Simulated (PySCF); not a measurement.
## How methods differ on the ionisation energy of Rn(70+)

Rn(70+) [Ne] 3s2 3p4 [3p1/2^2 3p3/2^2, M_J = 2] → Rn(71+) [Ne] 3s2 3p3 [3p1/2^2 3p3/2^1, M_J = 3/2], as a difference of total energies. Calculation: PySCF 2.14, in an uncontracted even-tempered set (17 s from 25 bohr⁻², ratio 2.4; 15 p from 33 bohr⁻², ratio 2.4; 4 d from 110 bohr⁻², ratio 2.6; 4 f from 170 bohr⁻², ratio 2.6); the two-component X2C-1e Hamiltonian. Correlated levels: 1s2 frozen; the 50 highest virtual spinors dropped. "Screened" scales the spin-orbit matrix elements by Boettger's factors to mimic the two-electron term; Breit and QED terms are absent.

```csv
method,ionisation energy (eV)
GHF (spin-free),8756.9
GMP2 (spin-free),8758.4
GHF (screened spin-orbit),8571.5
GMP2 (screened spin-orbit),8572.2
```

Breit and QED terms and the two-electron picture change are absent.

The spin-free rows relax to the high-spin LS determinant and lack the spin-orbit shift.

The labels give the starting determinants; with spin-orbit coupling the two ends relaxed to ⟨J²⟩ = 6.00, ⟨L²⟩ = 3.36, ⟨S²⟩ = 1.43 and ⟨J²⟩ = 3.75, ⟨L²⟩ = 2.66, ⟨S²⟩ = 1.50.

For comparison: 8570 ± 60 eV (theoretical estimate listed by NIST; NIST Atomic Spectra Database, ionization energies).
